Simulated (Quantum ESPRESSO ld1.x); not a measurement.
The table gives one normalised radial function P(r) = r R(r) of Am45+ in [Kr] 4d10 5s2 5p2 (r in bohr). All-electron calculation, scalar-relativistic Kohn-Sham, LDA (Slater exchange, Perdew-Wang correlation), spin-polarised, spherical densities, point nucleus; open shells are filled with parallel spins first. Program: ld1.x of Quantum ESPRESSO 7.5.

r          P
0.0019    0.0000
0.002454  0.0000
0.00317   0.0000
0.004095  0.0000
0.00529   0.0001
0.006834  0.0001
0.008828  0.0004
0.0114    0.0009
0.01473   0.0023
0.01903   0.0057
0.02458   0.0136
0.03175   0.0316
0.04101   0.0708
0.05298   0.1506
0.06843   0.3016
0.0884    0.5597
0.1142    0.9455
0.1475    1.4229
0.1905    1.8568
0.2461    2.0314
0.3179    1.7863
0.4107    1.1974
0.5305    0.5701
0.6853    0.1743
0.8853    0.0299
1.144     0.0024
1.477     0.0001

Which n and l does it have? It may be an empty orbital.

Answer. n = 4, l = 3: the number of nodes gives n - l - 1 = 0, the rise at small r (about r^(l+1)) gives l, and the extent must fit the shell. The curve is that of 4f up; the table hardly tells the two spins or the two j apart. 4f up (empty): eigenvalue -2312.9 eV, 0 radial nodes, <r> = 0.283 bohr, 90 % of the charge inside 0.421 bohr.

Run time: the calculation behind this took 0.89 s of wall time on one thread (processor not recorded).
